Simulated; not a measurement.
input.yaml

```yaml
crystal:
  periodic: [false, false, false]
  atoms:
    - { symbol: F, position_ang: [-1.583006, -1.558011, -0.41175] }
    - { symbol: Si, position_ang: [-0.364042, -0.527324, -0.246487] }
    - { symbol: Si, position_ang: [1.296528, -1.04177, -1.63941] }
    - { symbol: C, position_ang: [0.219081, -0.034209, 1.465706] }
    - { symbol: C, position_ang: [-0.485254, 1.132074, 1.425345] }
    - { symbol: C, position_ang: [-1.174506, 1.199945, 0.019973] }
    - { symbol: H, position_ang: [1.632735, -2.42057, -1.832729] }
    - { symbol: H, position_ang: [2.490967, -0.408574, -1.114397] }
    - { symbol: H, position_ang: [1.070377, -0.467875, -2.940815] }
    - { symbol: H, position_ang: [0.846049, -0.452654, 2.275166] }
    - { symbol: H, position_ang: [-0.453859, 1.859342, 2.223334] }
    - { symbol: H, position_ang: [-0.939204, 2.07783, -0.596537] }
    - { symbol: H, position_ang: [-2.276521, 1.151904, 0.117259] }
basis:
  gaussian: { orbitals: STO-3G }
hamiltonian:
  xc: pbe0
md:
  timestep: 3.0
  n_steps: 40
  ensemble: nvt_nose_hoover
  temperature: 500.0
  initial_velocities: maxwell_boltzmann
  seed: 175387
  nose_hoover: { tau: 100.0, chain_length: 1 }
scf:
  lower_state_search: "off"
```

Run as:

```bash
$ dft run input.yaml --threads 1 --pin off --max-ram 2048MiB --backend cpu --events-out ev --progress --plain --runs-dir out
```

Hardware: 1 thread of Arm Neoverse V2, with other jobs on the host.

Question: Roughly how long does this run take, and how much memory?

Answer: 86 s, with a peak of 0.11 GiB, for 41 ionic steps.
